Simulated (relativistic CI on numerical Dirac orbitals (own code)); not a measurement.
Inner-shell lines of Xe²⁹⁺

Method of calculation: Dirac-Coulomb-Breit CI, KLI orbitals optimised for each configuration, QED by a radiative potential, unscaled Slater integrals (own radial code, finite nucleus).

Configuration list (outside the closed core 1s2 2s2 3s2 3p6): 2p6 3d7, 2p5 3d8, 2p5 3d7 4s. Levels of other configurations are missing.

The table holds the strongest lines. The upper levels have an inner-shell vacancy. Auger decay, open to those above the ionisation limit, is not computed, and radiative decays to configurations outside the model are missing too. Absolute energies can be off by a few tenths of a per cent, so close lines can change order. LS names give the leading component, which can be well under half, for lower levels too. Brackets number the levels in order of energy.

| λ (Å) | Upper | Lower | A (s⁻¹) | gA (s⁻¹) |
| --- | --- | --- | --- | --- |
| 2.95474 | 2p5 3d8 2G°_7/2 [35] | 2p6 3d7 2G_7/2 [10] | 2.29e+14 | 1.83e+15 |
| 2.95271 | 2p5 3d8 2H°_11/2 [36] | 2p6 3d7 2H_11/2 [9] | 1.34e+14 | 1.61e+15 |
| 2.95268 | 2p5 3d8 4F°_9/2 [23] | 2p6 3d7 4F_9/2 [1] | 2.83e+14 | 2.83e+15 |
| 2.9522 | 2p5 3d8 4D°_7/2 [27] | 2p6 3d7 4F_7/2 [4] | 1.39e+14 | 1.12e+15 |
| 2.95114 | 2p5 3d8 2D°_5/2 [46] | 2p6 3d7 2F_7/2 [16] | 2.81e+14 | 1.69e+15 |
| 2.95106 | 2p5 3d8 2P°_3/2 [48] | 2p6 3d7 2D_5/2 [19] | 3.43e+14 | 1.37e+15 |
| 2.95067 | 2p5 3d8 2D°_5/2 [29] | 2p6 3d7 2D_5/2 [3] | 2.33e+14 | 1.40e+15 |
| 2.94896 | 2p5 3d8 2G°_7/2 [45] | 2p6 3d7 2H_9/2 [14] | 3.38e+14 | 2.70e+15 |
| 2.94844 | 2p5 3d8 2D°_3/2 [30] | 2p6 3d7 2D_5/2 [3] | 2.97e+14 | 1.19e+15 |
| 2.94773 | 2p5 3d8 2D°_3/2 [43] | 2p6 3d7 2F_5/2 [13] | 2.91e+14 | 1.17e+15 |
| 2.94768 | 2p5 3d8 2G°_9/2 [40] | 2p6 3d7 2H_11/2 [9] | 4.00e+14 | 4.00e+15 |
| 2.94661 | 2p5 3d8 4D°_3/2 [38] | 2p6 3d7 4P_5/2 [7] | 3.46e+14 | 1.39e+15 |
| 2.9455 | 2p5 3d8 4D°_7/2 [26] | 2p6 3d7 4F_9/2 [1] | 3.90e+14 | 3.12e+15 |
| 2.94523 | 2p5 3d8 2F°_7/2 [39] | 2p6 3d7 2G_9/2 [5] | 3.96e+14 | 3.17e+15 |
| 2.75556 | 2p5 3d8 2F°_7/2 [61] | 2p6 3d7 2D_5/2 [19] | 1.50e+14 | 1.20e+15 |
| 2.75175 | 2p5 3d8 2G°_9/2 [50] | 2p6 3d7 2H_11/2 [9] | 2.55e+14 | 2.55e+15 |
| 2.74982 | 2p5 3d8 2D°_3/2 [63] | 2p6 3d7 2D_3/2 [18] | 2.96e+14 | 1.18e+15 |
| 2.74959 | 2p5 3d8 2H°_9/2 [59] | 2p6 3d7 2H_9/2 [14] | 1.62e+14 | 1.62e+15 |
| 2.74873 | 2p5 3d8 2G°_9/2 [50] | 2p6 3d7 2G_9/2 [5] | 1.12e+14 | 1.12e+15 |
| 2.74332 | 2p5 3d8 2F°_7/2 [61] | 2p6 3d7 2H_9/2 [14] | 2.33e+14 | 1.87e+15 |

Cost: the calculation behind this needed 0.99 s of wall time on one thread (processor not recorded).
